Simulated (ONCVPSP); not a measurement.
# Building the ONCV potential for niobium (PBE, scalar-relativistic).

Input for ONCVPSP 4.0.1:

```
# ATOM AND REFERENCE CONFIGURATION
# atsym  z   nc   nv     iexc    psfile
  Nb 41.00    6    5        4      upf
#
#   n    l    f
    1    0    2.00
    2    0    2.00
    2    1    6.00
    3    0    2.00
    3    1    6.00
    3    2   10.00
    4    0    2.00
    4    1    6.00
    4    2    4.00
    5    0    0.75
    5    1    0.25
#
# PSEUDOPOTENTIAL AND OPTIMIZATION
# lmax
    2
#
#   l,   rc,      ep,       ncon, nbas, qcut
    0    2.20    0.00    4    7    4.40
    1    2.55    0.00    4    9    4.70
    2    2.35    0.00    4    8    5.60
#
# LOCAL POTENTIAL
# lloc, lpopt,  rc(5),   dvloc0
    4    4    2.05    0.00
#
# VANDERBILT-KLEINMAN-BYLANDER PROJECTORs
# l, nproj, debl
    0    2    1.50
    1    2    2.80
    2    2    0.60
#
# MODEL CORE CHARGE
# icmod, fcfact, rcfact
    3    2.25    1.25
#
# LOG DERIVATIVE ANALYSIS
# epsh1, epsh2, depsh
   -4.00    5.00    0.02
#
# OUTPUT GRID
# rlmax, drl
    6.00    0.01
#
# TEST CONFIGURATIONS
# ncnf
    4
# nvcnf
#   n    l    f
    5
    4    0    2.00
    4    1    6.00
    4    2    4.00
    5    0    1.00
    5    1    0.00
#
    5
    4    0    2.00
    4    1    6.00
    4    2    4.00
    5    0    0.00
    5    1    0.00
#
    5
    4    0    2.00
    4    1    6.00
    4    2    3.00
    5    0    0.00
    5    1    0.00
#
    5
    4    0    2.00
    4    1    6.00
    4    2    3.00
    5    0    2.00
    5    1    0.00
#
```

Command:

```bash
oncvpsp.x < Nb.dat > Nb.out
```

Resulting log (shortened: citation, most of the input echo, consistency checks and plot data are left out):

```
ONCVPSP  (Optimized Norm-Conservinng Vanderbilt PSeudopotential)
scalar-relativistic version 4.0.1

#   n    l    f        energy (Ha)
    1    0    2.00    -6.9121480E+02
    2    0    2.00    -9.6693246E+01
    2    1    6.00    -8.6338409E+01
    3    0    2.00    -1.6142856E+01
    3    1    6.00    -1.2757824E+01
    3    2   10.00    -7.2251471E+00
    4    0    2.00    -2.1578885E+00
    4    1    6.00    -1.2807119E+00
    4    2    4.00    -1.2276086E-01
    5    0    0.75    -1.5436104E-01
    5    1    0.25    -4.7467445E-02

Reference configufation results
  iterations    30
  all-electron total energy (Ha)   -3.81958556D+03

Begin loop to  construct optimized pseudo wave functions
and semi-local pseudopoentials for all angular momenta

Calculating optimized projector #   1

 for l=   0

    Fraction of norm inside rc  0.983699
    Optimizing pswf for qcut=   4.40 a_B^-1,  ecut=   9.66 Ha
    Residual kinetic energy error=  2.37D-05 Ha

    Energy error per electron        Cutoff
         Ha          eV             Ha
         0.01000     0.27211        4.10
         0.00100     0.02721        5.38
         0.00010     0.00272        6.89
         0.00001     0.00027       21.15

Calculating optimized projector #   2

 for l=   0

    Fraction of norm inside rc  0.103987
    Optimizing pswf for qcut=   4.40 a_B^-1,  ecut=   9.66 Ha
    Residual kinetic energy error=  1.35D-04 Ha

    Energy error per electron        Cutoff
         Ha          eV             Ha
         0.01000     0.27211        3.18
         0.00100     0.02721        4.78
         0.00010     0.00272       10.67
         0.00001     0.00027       31.72

Calculating optimized projector #   1

 for l=   1

    Fraction of norm inside rc  0.981762
    Optimizing pswf for qcut=   4.69 a_B^-1,  ecut=  11.02 Ha
    Residual kinetic energy error=  3.55D-05 Ha

    Energy error per electron        Cutoff
         Ha          eV             Ha
         0.01000     0.27211        7.14
         0.00100     0.02721        8.82
         0.00010     0.00272       10.62
         0.00001     0.00027       23.71

Calculating optimized projector #   2

 for l=   1

    Fraction of norm inside rc  0.050552
    Optimizing pswf for qcut=   4.69 a_B^-1,  ecut=  11.02 Ha
    Residual kinetic energy error=  8.39D-06 Ha

    Energy error per electron        Cutoff
         Ha          eV             Ha
         0.01000     0.27211        4.85
         0.00100     0.02721        7.37
         0.00010     0.00272        9.24
         0.00001     0.00027       11.40

   Wellstate for l =  2  n =  5
     eigenvalue =   0.4772
     asymptotic potential =   0.9772
     half-point radius =  4.9656

Calculating optimized projector #   1

 for l=   2

    Fraction of norm inside rc  0.652454
    Optimizing pswf for qcut=   5.61 a_B^-1,  ecut=  15.72 Ha
    Residual kinetic energy error=  2.28D-05 Ha

    Energy error per electron        Cutoff
         Ha          eV             Ha
         0.01000     0.27211        9.69
         0.00100     0.02721       12.35
         0.00010     0.00272       14.33
         0.00001     0.00027       22.05

Calculating optimized projector #   2

 for l=   2

    Fraction of norm inside rc  0.182228
    Optimizing pswf for qcut=   5.61 a_B^-1,  ecut=  15.72 Ha
    Residual kinetic energy error=  3.70D-05 Ha

    Energy error per electron        Cutoff
         Ha          eV             Ha
         0.01000     0.27211        9.71
         0.00100     0.02721       12.62
         0.00010     0.00272       14.81
         0.00001     0.00027       20.27

Construct Vanderbilt / Kleinmman-Bylander projectors

B matrix Hermiticity error, ll=   0
   1   2    1.5357E-04

  Orthonormal projector coefficients  1.1038E+00 -7.4763E-01

B matrix Hermiticity error, ll=   1
   1   2    5.2661E-05

  Orthonormal projector coefficients -1.2654E+00 -1.7419E-01

B matrix Hermiticity error, ll=   2
   1   2    4.0544E-05

  Orthonormal projector coefficients -1.9429E+00 -4.6202E-01

Model core correction analysis
  based on d2Exc/dn_idn_j

d2excae - all-electron derivatives

   -3.402243D-02   -2.992973D-02   -1.376430D-02   -1.872901D-03
   -8.069021D-04
   -2.992995D-02   -2.819252D-02   -1.571115D-02   -2.462874D-03
   -8.395279D-04
   -1.376445D-02   -1.571120D-02   -1.805145D-02   -1.276943D-02
   -6.695163D-03
   -1.872596D-03   -2.462050D-03   -1.276612D-02   -2.788996D-02
   -2.211766D-02
   -8.068742D-04   -8.392625D-04   -6.689573D-03   -2.210534D-02
   -2.965925D-02

d2excps - pseudofunction derivatives with no core correction

   -4.914603D-02   -3.173983D-02   -1.284814D-02   -3.313959D-03
   -1.048595D-03
   -3.174026D-02   -3.009159D-02   -1.648280D-02   -2.644214D-03
   -9.440080D-04
   -1.284812D-02   -1.648286D-02   -1.844024D-02   -1.268578D-02
   -6.702642D-03
   -3.315262D-03   -2.643417D-03   -1.268247D-02   -2.794210D-02
   -2.211453D-02
   -1.048610D-03   -9.437516D-04   -6.697039D-03   -2.210221D-02
   -2.966189D-02

rms 2nd derivative error    3.138685E-03

rmatch, rhocmatch    0.7995    8.8772

Teter function model core charge with specified parameters

d2excps - pseudofunction derivatives with core correction

   -3.764720D-02   -2.837119D-02   -1.228037D-02   -2.386000D-03
   -8.876743D-04
   -2.837137D-02   -2.881477D-02   -1.633093D-02   -2.380129D-03
   -8.774980D-04
   -1.228043D-02   -1.633103D-02   -1.847717D-02   -1.263466D-02
   -6.690205D-03
   -2.385770D-03   -2.379305D-03   -1.263135D-02   -2.786711D-02
   -2.210242D-02
   -8.876572D-04   -8.772393D-04   -6.684603D-03   -2.209010D-02
   -2.965878D-02

rms 2nd derivative error    9.865471E-04

Pseudoatom total energy  -56.806302

Diagnostic tests using Vanderbilt-Kleinman-Bylander pseudopotentials
  1 or more projectors used as specified by nproj input data

   l    rcore       rmatch      e in        delta e   norm test  slope test

   0   2.2105438   2.2776607  -2.1578885   0.0000012   1.0001631   1.0001478
   0   2.2105438   2.2776607  -0.1543610   0.0000007   1.0000139   1.0000103

   1   2.5518237   2.6293026  -1.2807119  -0.0000003   1.0001319   1.0001253
   1   2.5518237   2.6293026  -0.0474674   0.0000005   1.0000127   1.0000105

   2   2.3608963   2.4325782  -0.1227609  -0.0000006   1.0000468   1.0000481
   2   2.3608963   2.4325782   0.4772391   0.0000001   1.0001297   1.0001297

 Testing for bound ghosts
   n   l    E NL Schr. Eq   E Basis Diag.   E Cutoff

   1   0       -2.157887       -2.157887     39.16
   2   0       -0.154360       -0.135280     39.16

   2   1       -1.280712       -1.280712     61.11
   3   1       -0.047467       -0.015420     61.11

   3   2       -0.122761       -0.120906     61.79

 Testing for highly-localized positive-energy ghosts
       l    <radius>/rc     E Basis Diag.   E Cutoff

Test configuration 0

   n   l     f        eae           eps        diff
   1   0  2.0000 -691.21480133
   2   0  2.0000  -96.69324584
   2   1  6.0000  -86.33840914
   3   0  2.0000  -16.14285581
   3   1  6.0000  -12.75782431
   3   2 10.0000   -7.22514707
   4   0  2.0000   -2.15788851   -2.15788727    1.24D-06
   4   1  6.0000   -1.28071187   -1.28071213   -2.52D-07
   4   2  4.0000   -0.12276086   -0.12276142   -5.65D-07
   5   0  0.7500   -0.15436104   -0.15436032    7.28D-07
   5   1  0.2500   -0.04746744   -0.04746691    5.33D-07

    Total energies and differences
      AE_ref= -3.81958556D+03  AE_tst= -3.81958556D+03  dif=  0.00D+00
      PS_ref= -5.68063017D+01  PS_tst= -5.68063017D+01  dif= -5.26D-13
      PSP excitation error=  5.26D-13

Test configuration 1

   n   l     f        eae           eps        diff
   1   0  2.0000 -691.20290143
   2   0  2.0000  -96.68177154
   2   1  6.0000  -86.32691751
   3   0  2.0000  -16.13122659
   3   1  6.0000  -12.74619995
   3   2 10.0000   -7.21355889
   4   0  2.0000   -2.14593718   -2.14557147    3.66D-04
   4   1  6.0000   -1.26862757   -1.26849173    1.36D-04
   4   2  4.0000   -0.11173118   -0.11174105   -9.87D-06
   5   0  1.0000   -0.14633998   -0.14631887    2.11D-05

    Total energies and differences
      AE_ref= -3.81958556D+03  AE_tst= -3.81961209D+03  dif= -2.65D-02
      PS_ref= -5.68063017D+01  PS_tst= -5.68328312D+01  dif= -2.65D-02
      PSP excitation error=  2.17D-06

Test configuration 2

   n   l     f        eae           eps        diff
   1   0  2.0000 -691.43928562
   2   0  2.0000  -96.91438472
   2   1  6.0000  -86.55977926
   3   0  2.0000  -16.36471742
   3   1  6.0000  -12.97966768
   3   2 10.0000   -7.44673710
   4   0  2.0000   -2.38164956   -2.38347731   -1.83D-03
   4   1  6.0000   -1.50567377   -1.50650915   -8.35D-04
   4   2  4.0000   -0.34208150   -0.34214214   -6.06D-05

    Total energies and differences
      AE_ref= -3.81958556D+03  AE_tst= -3.81936817D+03  dif=  2.17D-01
      PS_ref= -5.68063017D+01  PS_tst= -5.65888176D+01  dif=  2.17D-01
      PSP excitation error= -8.95D-05

Test configuration 3

psatom: WARNING lschvkbb convergence error n,l,iter=   3   1   5
ea(ii),et,emin,emax -5.627181E-02 -6.189899E-02 -6.189899E-02 -6.189899E-02
run_config: WARNING for fully non-local PS atom, stg. 1
 WARNING no output for configuration 4

Test configuration 4

   n   l     f        eae           eps        diff
   1   0  2.0000 -691.29337772
   2   0  2.0000  -96.77942121
   2   1  6.0000  -86.42405077
   3   0  2.0000  -16.22718200
   3   1  6.0000  -12.84218814
   3   2 10.0000   -7.31010498
   4   0  2.0000   -2.23546311   -2.23160000    3.86D-03
   4   1  6.0000   -1.35297184   -1.35104431    1.93D-03
   4   2  3.0000   -0.17034101   -0.17031379    2.72D-05
   5   0  2.0000   -0.17212497   -0.17201827    1.07D-04

    Total energies and differences
      AE_ref= -3.81958556D+03  AE_tst= -3.81963106D+03  dif= -4.55D-02
      PS_ref= -5.68063017D+01  PS_tst= -5.68518091D+01  dif= -4.55D-02
      PSP excitation error=  4.89D-06
```

The run took about 4.4 s on one core of a shared server CPU.
